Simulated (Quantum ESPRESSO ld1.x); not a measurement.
Es3+, configuration [Rn] 5f9.5 7s0.5 (fractional occupations, a model configuration). Calculated with ld1.x of Quantum ESPRESSO 7.5: scalar-relativistic Kohn-Sham, PBE, spin-unpolarised, spherical densities, point nucleus.

Normalised radial functions P(r) = r R(r), r in bohr:

| r | 5d | 6s | 7s |
|---|---|---|---|
| 0.002393 | 0.0004 | 0.1340 | 0.0544 |
| 0.003269 | 0.0009 | 0.1459 | 0.0592 |
| 0.004467 | 0.0020 | 0.1495 | 0.0607 |
| 0.006102 | 0.0045 | 0.1384 | 0.0562 |
| 0.008336 | 0.0100 | 0.1049 | 0.0426 |
| 0.01139 | 0.0216 | 0.0427 | 0.0173 |
| 0.01556 | 0.0455 | -0.0474 | -0.0193 |
| 0.02126 | 0.0917 | -0.1478 | -0.0601 |
| 0.02904 | 0.1732 | -0.2156 | -0.0875 |
| 0.03936 | 0.2948 | -0.1900 | -0.0771 |
| 0.05377 | 0.4457 | -0.0293 | -0.0117 |
| 0.07345 | 0.5475 | 0.2053 | 0.0835 |
| 0.1003 | 0.4557 | 0.3042 | 0.1233 |
| 0.1371 | 0.0539 | 0.0682 | 0.0266 |
| 0.1873 | -0.5192 | -0.3363 | -0.1373 |
| 0.2559 | -0.7655 | -0.3494 | -0.1388 |
| 0.3495 | -0.2461 | 0.2192 | 0.0953 |
| 0.4775 | 0.7495 | 0.6099 | 0.2410 |
| 0.6472 | 1.3357 | 0.1151 | 0.0123 |
| 0.8842 | 1.1227 | -0.7815 | -0.3311 |
| 1.208 | 0.5488 | -1.0803 | -0.2789 |
| 1.65 | 0.1579 | -0.7093 | 0.1927 |
| 2.254 | 0.0245 | -0.2574 | 0.6309 |
| 3.08 | 0.0017 | -0.0489 | 0.6643 |
| 4.208 | 0.0000 | -0.0041 | 0.3737 |
| 5.748 | 0.0000 | -0.0001 | 0.1070 |
| 7.853 | 0.0000 | 0.0000 | 0.0131 |

5d: eigenvalue -165.70 eV, 2 radial nodes at r = 0.141, 0.379 bohr, <r> = 0.755 bohr, 90 % of the charge inside 1.10 bohr. 6s: eigenvalue -90.119 eV, 5 radial nodes at r = 0.0133, 0.0560, 0.144, 0.316, 0.673 bohr, <r> = 1.25 bohr, 90 % of the charge inside 1.78 bohr. 7s: eigenvalue -25.322 eV, 6 radial nodes at r = 0.0133, 0.0559, 0.144, 0.313, 0.654, 1.48 bohr, <r> = 2.93 bohr, 90 % of the charge inside 4.14 bohr.

Cost: the calculation behind this took 1.4 s of wall time on one thread (processor not recorded).
